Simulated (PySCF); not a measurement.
Compound: C5H8F2GeO.
InChI=1S/C5H8F2GeO/c6-5(7)9-4-2-1-3-8-4/h1-2,4-5H,3,8H2/t4-/m1/s1

The closed-shell ground state was solved at several levels (PySCF, density fitting, gas phase). The structure is a single PBE0-D3(BJ)/def2-SVP conformer in the gas phase; no vibrational or solvent corrections. The calculation is non-relativistic and has no spin–orbit coupling, an omission that weighs most on germanium.

| level | basis functions | total energy (Eh) | HOMO (eV) | LUMO (eV) | gap (eV) | dipole (D) |
| --- | --- | --- | --- | --- | --- | --- |
| CAM-B3LYP/def2-SVPD | 271 | -2546.5898 | -8.74 | 0.94 | 9.68 | 3.14 |
| PBE0/pcSseg-1 | 217 | -2546.2057 | -7.40 | -0.09 | 7.31 | 2.93 |

Task: What might B97-2/pcSseg-1 (217 basis functions) give for the same quantities?

Result: Total energy -2547.3526 Eh, HOMO -7.16 eV, LUMO -0.14 eV, gap 7.02 eV, dipole 2.92 D.

Task: Over all these levels, which gives the widest orbital gap and which the narrowest?

Result: CAM-B3LYP/def2-SVPD (range-separated hybrid) has the widest, 9.68 eV, and B97-2/pcSseg-1 (global hybrid, 21 % exact exchange) the narrowest, 7.02 eV. Functional and basis both differ between the two, so the spread mixes both effects.

Task: How far do the dipole and the HOMO energy spread over the levels?

Result: The dipole runs from 2.92 to 3.14 D (mean 2.99 D) and the HOMO from -8.74 to -7.16 eV.

Wall times with 17 atoms in the input: B97-2/pcSseg-1 NMR shielding, 78 s; PBE0/pcSseg-1 NMR shielding, 99 s; TDDFT CAM-B3LYP/def2-SVPD, 10 min. They ran on one thread of Arm Neoverse N1. Each time covers all that its run computed. The hosts were shared, so the times are rough.
